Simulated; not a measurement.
`[AlH2][C]1(Cl)BO1` + `N=CCl` → `N=[CH][AlH2]` + `ClC1(Cl)BO1`  (formal exchange of groups at the Al–C bond)

Program: an electronic-structure code. Geometries: PBE0-D4/def2-TZVP. ΔE: electronic, gas phase. CCSD(T)/CBS is the MP2 limit (def2-TZVPP, def2-QZVPP) plus CCSD(T) − MP2 in def2-TZVPP, frozen cores. This one scheme is used for every species. Functionals use def2-TZVPP. B3LYP here is the variant with VWN-RPA as its local correlation; programs differ in this. HSE06 is defined as in plane-wave codes. Each species was taken in one conformer, which may not be the lowest.

`[AlH2][C]1(Cl)BO1`:

```xyz
8

Al   -1.142   -0.200   -1.061
C    -0.002    0.035    0.512
Cl   -0.794   -0.223    2.086
B     1.515    0.085    0.589
O     0.889    1.252    0.526
H    -2.502   -0.989   -0.922
H    -0.580    0.369   -2.427
H     2.616   -0.330    0.697
```

`N=CCl`:

Z-matrix (Å, degrees):
```
C
N 1 1.247
Cl 1 1.729 2 121.0
H 1 1.091 2 128.0 3 180.0
H 2 1.019 1 110.5 3 -180.0
```

`N=[CH][AlH2]`:

Cartesian coordinates in Å:
```
N -0.354 1.510 0.122
C 0.449 0.518 0.164
Al -0.364 -1.242 -0.236
H 0.116 2.397 0.331
H 1.515 0.670 0.404
H -1.916 -1.312 -0.527
H 0.554 -2.540 -0.258
```

`ClC1(Cl)BO1`:

```xyz
6

Cl   -0.832    0.164   -1.891
C    -0.430    0.211   -0.198
Cl   -1.582    1.115    0.743
B     0.909   -0.221    0.339
O    -0.112   -1.089    0.361
H     2.047   -0.179    0.647
```

| level | ΔE (kJ/mol) | difference from CCSD(T)/CBS |
| --- | --- | --- |
| B3LYP-D4 | 54.4 | 5.2 |
| r2SCAN0-D4 | 56.7 | 7.5 |
| BHLYP-D4 | 51.8 | 2.6 |
| CAM-B3LYP-D4 | 51.3 | 2.1 |
| ωB97X-V | 48.8 | -0.4 |
| revPBE | 57.0 | 7.8 |
| BLYP | 57.0 | 7.8 |
| HSE06 | 54.2 | 5.0 |
| HF/def2-TZVPP | 47.2 | -2.0 |
| CCSD/CBS(def2) | 47.9 | -1.3 |
| CCSD(T)/CBS | 49.2 | 0 |

Largest T1 diagnostic among the species: 0.015.

From PBE to PBE0 (25 % exact exchange), in def2-TZVPP and without D4, ΔE moves by −3.2 kJ/mol. Leaving LDA and LC-ωPBE aside and taking each functional with its dispersion term where it has one, the values, not all of them listed here, spread over 11.6 kJ/mol, from ωB97X-V to r2SCAN-D4. At CCSD(T), def2-SVP lies −3.5 kJ/mol from the extrapolated value and def2-TZVPP −0.2 kJ/mol.

CCSD(T)/CBS has its own doubt, a few kJ/mol and more with outer-core shells, so smaller differences from it don't rank the levels.

Wall-clock times of runs on species here (5 to 8 atoms): CCSD(T)/def2-SVP single point (4 runs), 0.6 to 4.3 s each; PBE0-D4/def2-TZVPP single point (4 runs), 1.2 to 4.3 s each; B3LYP-D4/def2-TZVPP single point (4 runs), 1.6 to 7.5 s each; r2SCAN0-D4/def2-TZVPP single point (4 runs), 2.4 to 8.5 s each; PBE0-D4/def2-TZVP relaxation (4 runs), 9.5 to 72 s each; PBE0-D4/def2-TZVP vibrational analysis (4 runs), 28 s to 3.3 min each. They ran on 2 threads of various AMD EPYC and Arm Neoverse processors. The hosts were shared, and the program was a development build.
